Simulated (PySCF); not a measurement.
Someone meant to run B3LYP/def2-SVP run with PySCF on Cl$_{2}$Pb (SMILES [Cl][Pb][Cl]), singlet, geometry from GFN2-xTB (such geometries of metal compounds can be far from the true shape) (core potentials on Pb).

Input for PySCF:
```python
from pyscf import gto, scf, dft

mol = gto.M(
    atom='''
Pb
Cl 1 2.481307
Cl 1 2.481307 2 100.788586
''',
    basis='6-311g**',
    verbose=4,
)

mf = dft.RKS(mol)
mf.xc = 'b3lyp'
mf.kernel()
mf.analyze()
```

Output, abridged:

```
Traceback (most recent call last):
  File "site-packages/pyscf/gto/basis/__init__.py", line 718, in load
  File "site-packages/pyscf/gto/basis/parse_nwchem.py", line 102, in load
pyscf.lib.exceptions.BasisNotFoundError: Basis set not found for Pb

During handling of the above exception, another exception occurred:

Traceback (most recent call last):
  File "site-packages/pyscf/gto/basis/__init__.py", line 737, in load
  File "site-packages/basis_set_exchange/api.py", line 246, in get_basis
KeyError: 'Element pb (Z=82) not found in basis 6-311g** version 0'

During handling of the above exception, another exception occurred:

Traceback (most recent call last):
  File "input.py", line 3, in <module>
  File "site-packages/pyscf/gto/mole.py", line 119, in M
  File "site-packages/pyscf/gto/mole.py", line 2563, in build
  File "site-packages/pyscf/gto/mole.py", line 458, in format_basis
  File "site-packages/pyscf/gto/mole.py", line 493, in converter
  File "site-packages/pyscf/gto/mole.py", line 486, in load
  File "site-packages/pyscf/gto/basis/__init__.py", line 740, in load
pyscf.lib.exceptions.BasisNotFoundError: Basis set not found for Pb in 6-311g**
```

Task: Find the mistake and give the fix.

Result: 6-311G** has no functions for one of the elements. The program stops before any SCF cycle: `pyscf.lib.exceptions.BasisNotFoundError: Basis set not found for Pb in 6-311g**`. Mend: use a set that covers all elements, such as def2-SVP.
```diff
 ''',
-    basis='6-311g**',
+    basis='def2-svp',
+    ecp={'Pb': 'def2-svp'},
 )
```
The mended run converges to -1113.18741 Eh.
